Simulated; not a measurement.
Start from `B/C(O)=C/C` and change one atom or group to get `B/C(C)=C/C`.

PBE0-D4/def2-TZVP geometries, multiplicity 1. Each molecule was computed in one conformer, which needn't be the lowest.

```json
{"property": "HOMO energy (PBE/def2-TZVPP) / eV", "`B/C(O)=C/C`": "-5.71"}
{"property": "size of the dipole moment (ωB97M-V/def2-TZVPP) / D", "`B/C(O)=C/C`": "0.27"}
{"property": "HOMO energy (ωB97M-V/def2-TZVPP) / eV", "`B/C(O)=C/C`": "-8.98"}
{"property": "HOMO–LUMO gap (ωB97M-V/def2-TZVPP) / eV", "`B/C(O)=C/C`": "9.04"}
{"property": "LUMO energy (PBE/def2-TZVPP) / eV", "`B/C(O)=C/C`": "-2.79"}
{"property": "HOMO energy (PBE0/def2-TZVPP) / eV", "`B/C(O)=C/C`": "-6.82"}
```

Problem. Give the same properties after the change, and the shifts. (An estimate is asked.)

Solution. Computed: 
```
                                          property  `B/C(C)=C/C`  shift
                 HOMO energy (PBE/def2-TZVPP) / eV         -6.51  -0.80
size of the dipole moment (ωB97M-V/def2-TZVPP) / D          1.96   1.69
             HOMO energy (ωB97M-V/def2-TZVPP) / eV         -9.68  -0.70
           HOMO–LUMO gap (ωB97M-V/def2-TZVPP) / eV          9.94   0.90
                 LUMO energy (PBE/def2-TZVPP) / eV         -2.67   0.12
                HOMO energy (PBE0/def2-TZVPP) / eV         -7.51  -0.69
```

With PBE0 the HOMO falls by 0.69 eV and the LUMO rises by 0.16 eV, so the gap widens by about 0.85 eV. PBE moves the HOMO by -0.80 eV and ωB97M-V by -0.70 eV. Dipoles are sizes alone; their direction can turn.

Positive LUMOs are unbound, so they and the gaps depend on the basis.

Wall-clock times of runs on species here (12 to 14 atoms): PBE0-D4/def2-TZVPP single point (2 runs), 2.7 to 3.3 s each; wB97M-V/def2-TZVPP single point (2 runs), 11 to 14 s each; PBE0-D4/def2-TZVP relaxation (2 runs), 21 to 96 s each. They ran on 4 threads of Arm Neoverse V1. The hosts were shared, so the times are rough. The program was a development build.
